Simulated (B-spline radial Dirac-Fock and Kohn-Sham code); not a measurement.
**Photoabsorption cross section of Pu by shell**

System: the free plutonium atom, configuration [Rn] 5f6 7s2.

Calculated with a radial atomic solver, using Dirac-Hartree-Slater photoionisation with all multipoles and Dirac-Fock thresholds.

Computed thresholds (eV): K 121784.0, L1 23116.0, L2 22269.2, L3 18058.8, M1 5943.5, M2 5560.3, M3 4576.4, M4 3976.6, M5 3781.9, N1 1569.2, N2 1394.8, N3 1133.2, N4 855.7, N5 807.9, N6 440.9, N7 428.7, O1 359.9, O2 289.2, O3 226.7, O4 120.4, O5 111.0, O6 4.67, O7 3.67, P1 56.23, P2 33.82, P3 23.64, Q1 4.93.

```
photon energy (eV)  total (b)  K (%)  L (%)  M (%)  N (%)  O (%)  P (%)  Q (%)  tabulated (b)
              44.5  2.072e+07      –      –      –      –   68.1   31.8    0.1              –
              52.3  1.832e+07      –      –      –      –   78.4   21.5    0.1              –
              53.2  1.808e+07      –      –      –      –   79.2   20.7    0.1              –
              65.2  1.510e+07      –      –      –      –   85.2   14.8    0.1              –
               157  3.407e+06      –      –      –      –   92.9    7.0    0.1              –
               228  1.011e+06      –      –      –      –   87.5   12.3    0.3              –
               359     732100      –      –      –      –   91.0    8.8    0.2              –
               415     728900      –      –      –      –   92.5    7.3    0.2              –
               598  4.412e+06      –      –      –   87.1   12.2    0.7    0.0              –
               763  3.657e+06      –      –      –   87.8   11.5    0.7    0.0              –
               770  3.609e+06      –      –      –   87.8   11.6    0.7    0.0              –
              1030  2.704e+06      –      –      –   88.8   10.7    0.6    0.0      2.706e+06
              1200  2.190e+06      –      –      –   88.9   10.5    0.6    0.0      2.186e+06
              3170     292900      –      –      –   85.2   13.9    0.9    0.0         289500
              8360     117400      –      –   75.4   20.0    4.2    0.4    0.0         116700
             26400      23410      –   74.0   19.5    5.2    1.2    0.2    0.0          23490
             26600      22970      –   74.0   19.4    5.2    1.2    0.2    0.0          23040
             57100       3140      –   75.0   18.6    5.0    1.2    0.2    0.0           3146
             65300       2196      –   75.1   18.5    5.0    1.2    0.2    0.0           2200
             66800       2066      –   75.1   18.5    5.0    1.2    0.2    0.0           2070
             72800       1642      –   75.1   18.5    5.0    1.2    0.2    0.0           1645
             86400       1036      –   75.2   18.4    5.0    1.2    0.2    0.0           1039
            133000       1354   76.0   18.0    4.4    1.2    0.3    0.1    0.0           1368
```

Tabulated values: Elam, Ravel and Sieber (2002) photoabsorption table (xraylib 4.2).

Run: 9.9 s of CPU time on 1 thread of Neoverse-V1 (shared host), peak memory 0.54 GiB.
